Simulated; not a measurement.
All-electron atom: the zirconium ion Zr21+ in [Ar] 3d1.

Calculated with a radial shooting solver on a logarithmic mesh with Libxc functionals: non-relativistic Kohn-Sham, PBE, spin-polarised, spherical densities, point nucleus; open shells are filled with parallel spins first (spin-orbit coupling, left out, can overturn this in heavy ions); relativity is left out, which matters for an element this heavy.

Energy parts (eV):
total: -89329.786
kinetic: 89306.398
electron-nucleus: -196307.063
Hartree: 19978.589
exchange-correlation: -2307.710

Orbitals (lengths in bohr, moments of r in powers of bohr; r(max) is where P^2 peaks; r(90%) holds 90 % of the orbital's charge):
orbital  occ.  eigenvalue (eV)      <r>  <1/r>  r(90%)   r(max)
1s up       1        -18253.55  0.03815  39.48  0.0679  0.02522
1s down     1        -18253.54  0.03815  39.48  0.0679  0.02522
2s up       1        -3202.666   0.1661  8.924   0.255   0.1410
2s down     1        -3199.994   0.1661  8.930   0.255   0.1409
2p up       3        -3008.905   0.1426  8.896   0.231   0.1111
2p down     3        -3006.977   0.1426  8.901   0.231   0.1111
3s up       1        -1077.563   0.4241  3.415   0.617   0.3942
3s down     1        -1074.594   0.4247  3.408   0.618   0.3945
3p up       3        -1007.675   0.4113  3.353   0.610   0.3779
3p down     3        -1004.516   0.4119  3.346   0.611   0.3782
3d up       1        -893.2466   0.3692  3.227   0.569   0.3072
3d down     0        -889.3423   0.3700  3.222   0.570   0.3078
4s up       0        -524.3214   0.8369  1.712    1.18   0.8296
4s down     0        -523.2964   0.8380  1.710    1.18   0.8306
4p up       0        -496.2454   0.8397  1.676    1.19   0.8319
4p down     0        -495.1902   0.8409  1.673    1.19   0.8331

The highest occupied level is 3d up at -893.25 eV. The spin density at the nucleus is -0.745 e/bohr^3 (1s -0.090, 2s -2.723, 3s 2.068). Summed over all electrons, <r^2> = 1.956 bohr^2, which gives a Langevin (diamagnetic) susceptibility term of -1.55 x 10^-6 cm^3/mol. Virial ratio -V/T = 2.00026.

Run time: the run behind this took 0.12 s on one thread (processor not recorded).
